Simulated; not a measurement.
Isolated molecules relaxed with PBE0-D4/def2-TZVP; ΔE leaves out vibrations. CCSD(T)/CBS is the MP2 limit (def2-TZVPP, def2-QZVPP) plus CCSD(T) − MP2 in def2-TZVPP, frozen cores. Functionals use def2-TZVPP. B3LYP here is the variant with VWN-RPA as its local correlation; programs differ in this. Each species was taken in one conformer, which may not be the lowest.

`O[SiH](F)[Si](O)(O)O` + `CCOBF` → `C[SiH](O)[Si](O)(O)O` + `FBOCF`  (redistribution)

Problem. Is it downhill or uphill in electronic energy at CCSD(T)/CBS, and by how much? (Best estimate.)

Solution. Computed: Uphill: ΔE = +1.83 eV.

Problem. What do these levels give: PBE-D4, r2SCAN-D4, B3LYP-D4, PBE, r2SCAN, PBE0, HF/def2-TZVPP, MP2/def2-TZVPP, SCS-MP2/def2-TZVPP, CCSD(T)/def2-TZVPP, MP2/CBS(def2), CCSD/CBS(def2)? (An estimate is asked.)

Solution. The program gave: PBE-D4 1.63, r2SCAN-D4 1.72, B3LYP-D4 1.76, PBE 1.64, r2SCAN 1.72, PBE0 1.69, HF/def2-TZVPP 1.86, MP2/def2-TZVPP 1.85, SCS-MP2/def2-TZVPP 1.85, CCSD(T)/def2-TZVPP 1.78, MP2/CBS(def2) 1.90, CCSD/CBS(def2) 1.86 eV.

Largest T1 diagnostic among the species: 0.013.

From PBE to PBE0 (25 % exact exchange), in def2-TZVPP and without D4, ΔE moves by +0.05 eV.

Wall times of runs on species here: PBE0-D4/def2-TZVP vibrational analysis (2 runs), 2 to 2.9 min each. They ran on 2 to 4 threads of Arm Neoverse N1 (where recorded). Some shared hosts; development build.
